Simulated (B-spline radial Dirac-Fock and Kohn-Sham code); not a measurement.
# Run log: Db⁵⁺

ΔSCF core binding energies without Breit or QED terms, calculated with an atomic code on a B-spline grid. Keys: rel is the Hamiltonian (dirac, or spin-free x2c and nr, where L3 and M5 stand for the whole 2p and 3d shells), method is hf or an exchange,correlation pair (spin-unpolarised, also for the hole states), nuc the nuclear model, radius_factor scales its radius, rmax is the box in bohr, h the logarithmic mesh step, order the B-spline order, points the quadrature points per cell, c_factor scales the speed of light, and damp, ndamp, maxit and tol steer the iteration. The run stops when the commutator error falls below 10·tol·max(1, Z/10), or the numerical noise floor, and the energy has settled to about 1e-8 Ha; the virial ratio is −V/T.

Input (task.json):

```json
{"items": [{"Z": 105, "q": 5, "cfg": [[1, 0, 2], [2, 0, 2], [2, 1, 6], [3, 0, 2], [3, 1, 6], [3, 2, 10], [4, 0, 2], [4, 1, 6], [4, 2, 10], [4, 3, 14], [5, 0, 2], [5, 1, 6], [5, 2, 10], [5, 3, 14], [6, 0, 2], [6, 1, 6]], "A": 268, "rrms": 5.9599, "do": "settings", "holes": ["K", "L3", "M5"],
  "settings": [{"rel": "dirac", "method": "hf", "nuc": "fermi", "radius_factor": 1.0, "rmax": 80.0, "h": 0.3, "order": 8, "points": 10, "c_factor": 1.0, "maxit": 60, "damp": 0.5, "ndamp": 3, "tol": 1e-08}]}]}
```

Command: `python xray2_run.py task.json out`

Ground-state iterations:

```
iter   energy (Ha)        error
   1   -39676.97237715  6.52e+00
   2   -39689.00730971  6.46e-01
   3   -39693.58264267  1.59e-01
   4   -39693.78053406  6.83e-02
   5   -39693.80441837  1.99e-02
   6   -39693.80629675  2.93e-03
   7   -39693.80635172  1.55e-03
   8   -39693.80638647  2.21e-04
   9   -39693.80638709  3.20e-06
  10   -39693.80638709  9.09e-07
```

The ground state converged in 10 iterations, with total energy -39693.80639 Ha, virial ratio 1.74836 and highest orbital energy -85.58 eV. ΔSCF binding energies: K (1s) 161973.4 eV, L3 (2p3/2) 23545.0 eV, M5 (3d5/2) 5226.0 eV.
